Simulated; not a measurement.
One geometry of Ti₂C₂, several levels of theory.

```yaml
crystal:
  periodic: [false, false, false]
  atoms:
    - {symbol: Ti, position_ang: [-1.023899, 0.161816, 2.464331]}
    - {symbol: Ti, position_ang: [-0.299351, 0.047461, 0.721587]}
    - {symbol: C, position_ang: [0.417610, -0.065858, -1.004628]}
    - {symbol: C, position_ang: [0.905640, -0.143429, -2.181300]}
basis:
  gaussian: {orbitals: def2-TZVP, initial_orbitals: start.molden}
hamiltonian: {xc: {name: B97M-V}}
scf: {omitted_lower_state_checks: [starts]}
output: {orbitals: {seedname: orbitals}}
```

The file start.molden holds the orbitals of an earlier run on this structure, at another level or in another basis.

```sh
$ dft run in.yaml --threads 2 --pin off --events-out ev --progress --plain --max-ram 4352MiB
```

It prints (some lines left out):

```
Functional definition: B97M-V
1186 factors; their error is unknown
mean field evaluation 1: about -48284.2473 eV, gradient 1.2e1 eV
mean field evaluation 2: about -48284.4181 eV, gradient 4.1e-1 eV
mean field evaluation 4: about -48284.4113 eV, gradient 2.0e-1 eV
mean field evaluation 8: about -48284.4113 eV, gradient 2.7e-5 eV
mean field evaluation 16: about -48284.4113 eV, gradient 1.2e-4 eV
mean field evaluation 32: about -48284.4115 eV, gradient 1.4e-1 eV
mean field -48284.41158220 eV, -1774.4193972963 hartree, gradient 6.4e-6 eV, S^2 0.000000; 2 other end points of the search recorded, 0 dependent functions left out
reference -48284.41163994 eV, -1774.4193994183 hartree; 28, 28 occupied and 124, 124 virtual orbitals, 1186 factors
Total energy: -48284.41163994 eV, -1774.4193994183 hartree
Checks for a lower state left out: starts
```

Run time 2.1 min (2 threads of Arm Neoverse V1 on a shared host).

As the first input, with `hamiltonian: {xc: pbe0, dispersion: d4}` (abridged; 6 s):

```
Functional definition: PBE0
mean field -48282.17128499 eV, -1774.3370678924 hartree, gradient 1.5e-5 eV, S^2 0.000000
Total energy: -48282.26884637 eV, -1774.3406532068 hartree
Checks for a lower state left out: starts
```

As the first input, with `hamiltonian: {xc: {name: revPBE}, dispersion: d4}` (abridged; 4 s):

```
Functional definition: revPBE
mean field -48291.09958657 eV, -1774.6651769237 hartree, gradient 1.5e-5 eV, S^2 0.000000
Total energy: -48291.35823882 eV, -1774.6746822185 hartree
Checks for a lower state left out: starts
```

First input, but with `hamiltonian: {xc: pbe, dispersion: d4}`, `output: {forces: true, orbitals: {seedname: orbitals}}` (abridged; 5.5 s):

```
Functional definition: PBE
mean field -48282.28797675 eV, -1774.3413562354 hartree, gradient 8.7e-6 eV, S^2 0.000000
Total energy: -48282.40164396 eV, -1774.3455334283 hartree
Atom 0 force    -0.450363     0.070834     1.081622 eV/Å
Atom 1 force     0.095999    -0.014568    -0.227002 eV/Å
Atom 2 force     0.381774    -0.060635    -0.920379 eV/Å
Atom 3 force    -0.027409     0.004369     0.065759 eV/Å
Dipole moment:    -0.863947     0.136672     2.080447 e Å
Checks for a lower state left out: starts
```

First input, but with `gaussian: {orbitals: def2-TZVPP, initial_orbitals: start.molden}`, `correlation: {method: ccsd_t}` and without the key `hamiltonian` (abridged; 4 min):

```
Functional definition: HF
mean field evaluation 16: about -48218.0637 eV, gradient 1.2e1 eV
mean field evaluation 32: about -48213.4707 eV, gradient 8.7e0 eV
mean field evaluation 64: about -48215.2225 eV, gradient 2.9e-1 eV
mean field -48224.02412048 eV, -1772.2001990100 hartree, gradient 6.9e-6 eV, S^2 0.000000; unrestricted orbitals would lower it
mean field evaluation 96: about -48225.2200 eV, gradient 9.2e-4 eV
mean field evaluation 128: about -48225.2067 eV, gradient 1.7e0 eV
unrestricted determinant -48225.22000956 eV, -1772.2441471233 hartree, S^2 1.6811
12 core orbitals not correlated: weight in the atoms' cores, before any rotation towards them, 1.000 or more for the frozen orbitals, at most 0.000 for the correlated occupied ones
second order -32.58885553 eV of doubles, -0.00000000 eV of singles
cycle   1  -27.84115754 eV  change     4.7e0 eV  update   4.0e-1
cycle   2  -30.45896131 eV  change    -2.6e0 eV  update   3.0e-1
cycle   3  -30.85278141 eV  change   -3.9e-1 eV  update   9.0e-2
cycle   4  -30.94454808 eV  change   -9.2e-2 eV  update   5.7e-2
[...]
cycle   9  -30.95909408 eV  change   -7.0e-3 eV  update   4.3e-3
cycle  10  -30.96506110 eV  change   -6.0e-3 eV  update   2.3e-3
cycle  11  -30.96360483 eV  change    1.5e-3 eV  update   1.2e-3
cycle  12  -30.96231991 eV  change    1.3e-3 eV  update   7.7e-4
cycle  13  -30.96331000 eV  change   -9.9e-4 eV  update   4.0e-4
cycle  14  -30.96261705 eV  change    6.9e-4 eV  update   2.4e-4
cycle  15  -30.96241646 eV  change    2.0e-4 eV  update   1.1e-4
cycle  16  -30.96264315 eV  change   -2.3e-4 eV  update   7.7e-5
cycle  17  -30.96264522 eV  change   -2.1e-6 eV  update   5.6e-5
cycle  18  -30.96260018 eV  change    4.5e-5 eV  update   3.2e-5
cycle  19  -30.96264615 eV  change   -4.6e-5 eV  update   2.2e-5
cycle  20  -30.96263585 eV  change    1.0e-5 eV  update   1.5e-5
perturbative correction -2.49725394 eV, -0.0917723894 hartree
Total energy: -48257.48401026 eV, -1773.4298272795 hartree
Checks for a lower state left out: starts
```

As the first input, with `hamiltonian: {xc: r2scan, dispersion: d4}` (abridged; 9 s):

```
Functional definition: r2SCAN
mean field -48293.19523554 eV, -1774.7421906028 hartree, gradient 2.2e-5 eV, S^2 0.000000
Total energy: -48293.21900703 eV, -1774.7430641886 hartree
Checks for a lower state left out: starts
```

Geometry: PBE0-D4/def2-SVP.

Correlated methods freeze 12 core orbitals; core or outer-core shells of Ti are correlated, in sets that lack core-valence functions. The restricted singlet is unstable towards broken spin symmetry in Hartree–Fock (as tested in another run); at B97M-V/def2-TZVP, PBE0-D4/def2-TZVP, revPBE-D4/def2-TZVP, PBE-D4/def2-TZVP and others this wasn't settled. At CCSD(T)/def2-TZVPP T1 of the charge 0 singlet is large (up to 0.057), so the single-reference result is doubtful. At CCSD(T)/def2-TZVPP the restricted singlet (for correlated methods, its reference) is unstable: a solution with broken spin symmetry lies lower. Another isomer (quintet) lies 3.12 eV lower at PBE0-D4/def2-TZVP; other spin states weren't run for this one.
